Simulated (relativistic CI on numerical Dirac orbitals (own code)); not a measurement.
## Forbidden transitions in Ac¹⁶⁺

These numbers are calculated, not measured: Dirac-Coulomb-Breit CI, separate exchange-only KLI orbitals for each configuration, a model potential for QED, unscaled Slater integrals (own radial code, finite nucleus).

CI space (outside the closed core [Kr] 4d10 4f14): 5s²5p⁶5d⁵, 5s²5p⁶5d⁴5f, 5s²5p⁵5d⁶, 5s²5p⁶5d⁴6s, 5s²5p⁶5d⁴6p, 5s5p⁶5d⁶, 5s²5p⁶5d³5f6s, 5s²5p⁶5d³6s6p, 5s²5p⁶5d⁴7s, 5s²5p⁶5d³6s², 5s²5p⁶5d²5f6s², 5s²5p⁶5d²6s²6p, 5s²5p⁶5d²6s²7s, 5p⁶5d⁷, 5p⁵5d⁸. Double excitations out of closed p, d and f shells are left out; levels of such configurations are missing from the list, as are those of other unlisted configurations, and high levels can miss mixing partners.

| λ vac (nm) | Lower | Upper | Type | A (s⁻¹) | E lower (cm⁻¹) | E upper (cm⁻¹) |
| --- | --- | --- | --- | --- | --- | --- |
| 116.97 | 5s²5p⁶5d⁵ ⁶S5/2 [2] | 5s²5p⁶5d⁵ ⁴P3/2 [16] | M1 | 2.79e+03 | 40217.5 | 125712.4 |
| 120.57 | 5s²5p⁶5d⁵ ⁴G7/2 [3] | 5s²5p⁶5d⁵ ⁴F5/2 [21] | M1 | 2.31e+03 | 61920.8 | 144857.5 |
| 128.34 | 5s²5p⁶5d⁵ ⁴G7/2 [3] | 5s²5p⁶5d⁵ ²H9/2 [19] | M1 | 1.02e+03 | 61920.8 | 139836.3 |
| 136.23 | 5s²5p⁶5d⁵ ⁴G11/2 [5] | 5s²5p⁶5d⁵ ²H9/2 [19] | M1 | 1.11e+03 | 66433.2 | 139836.3 |
| 137.44 | 5s²5p⁶5d⁵ ⁶S5/2 [2] | 5s²5p⁶5d⁵ ⁴D7/2 [12] | M1 | 7.08e+02 | 40217.5 | 112975.7 |
| 148.50 | 5s²5p⁶5d⁵ ⁴G9/2 [6] | 5s²5p⁶5d⁵ ²H9/2 [19] | M1 | 3.23e+03 | 72498.3 | 139836.3 |
| 148.79 | 5s²5p⁶5d⁵ ⁴G7/2 [3] | 5s²5p⁶5d⁵ ²F5/2 [18] | M1 | 1.13e+03 | 61920.8 | 129129.9 |
| 157.88 | 5s²5p⁶5d⁵ ⁴P5/2 [1] | 5s²5p⁶5d⁵ ⁴D3/2 [4] | M1 | 4.26e+03 | 0.0 | 63337.5 |
| 160.32 | 5s²5p⁶5d⁵ ⁴D3/2 [4] | 5s²5p⁶5d⁵ ⁴P3/2 [16] | M1 | 3.59e+03 | 63337.5 | 125712.4 |
| 161.50 | 5s²5p⁶5d⁵ ⁴P5/2 [1] | 5s²5p⁶5d⁵ ⁴G7/2 [3] | M1 | 1.36e+03 | 0.0 | 61920.8 |
| 162.77 | 5s²5p⁶5d⁵ ⁶S5/2 [2] | 5s²5p⁶5d⁵ ²D5/2 [10] | M1 | 6.07e+03 | 40217.5 | 101655.3 |
| 165.95 | 5s²5p⁶5d⁵ ⁴G11/2 [5] | 5s²5p⁶5d⁵ ²I13/2 [17] | M1 | 5.25e+02 | 66433.2 | 126690.9 |
| 170.07 | 5s²5p⁶5d⁵ ²F7/2 [9] | 5s²5p⁶5d⁵ ⁴F5/2 [21] | M1 | 1.39e+03 | 86059.7 | 144857.5 |
| 173.62 | 5s²5p⁶5d⁵ ⁴G7/2 [3] | 5s²5p⁶5d⁵ ⁴G9/2 [14] | M1 | 1.28e+03 | 61920.8 | 119518.0 |
| 186.05 | 5s²5p⁶5d⁵ ⁴D5/2 [7] | 5s²5p⁶5d⁵ ²F5/2 [18] | M1 | 1.96e+03 | 75380.0 | 129129.9 |
| 188.38 | 5s²5p⁶5d⁵ ⁴G11/2 [5] | 5s²5p⁶5d⁵ ⁴G9/2 [14] | M1 | 8.29e+02 | 66433.2 | 119518.0 |
| 195.87 | 5s²5p⁶5d⁵ ⁴G7/2 [3] | 5s²5p⁶5d⁵ ⁴D7/2 [12] | M1 | 1.21e+03 | 61920.8 | 112975.7 |
| 200.48 | 5s²5p⁶5d⁵ ⁴G11/2 [5] | 5s²5p⁶5d⁵ ²I11/2 [13] | M1 | 2.10e+03 | 66433.2 | 116312.4 |
| 248.65 | 5s²5p⁶5d⁵ ⁴P5/2 [1] | 5s²5p⁶5d⁵ ⁶S5/2 [2] | M1 | 2.48e+03 | 0.0 | 40217.5 |
| 284.39 | 5s²5p⁶5d⁵ ⁶S5/2 [2] | 5s²5p⁶5d⁵ ⁴D5/2 [7] | M1 | 7.67e+02 | 40217.5 | 75380.0 |

Terms are leading LS components. Brackets give the number of a level in order of energy, since labels repeat. The list gives strong lines, with weight on those to low levels, among the lowest 200 of 1774 levels, so that lines to higher ones, which can be the strongest, are missing. Levels whose partners in the same complex of configurations lie outside the list can be far off, and so can their lines. Rates are taken at the computed energies, electric ones in the length gauge.

At this charge energies of transitions that change n are usually good to better than 1 %, and those within a shell (Δn = 0) to a few per cent. Terms inside the open d or f shell come out 10 to 20 % too wide with unscaled integrals.

LS names give the leading component of a level, which can be under half, so a name can repeat, a term be missing and a line seem to break the LS rules.

Cost: the calculation behind this took 2.7 s (wall time) on one thread of Arm Neoverse N1. The host was shared with other jobs.
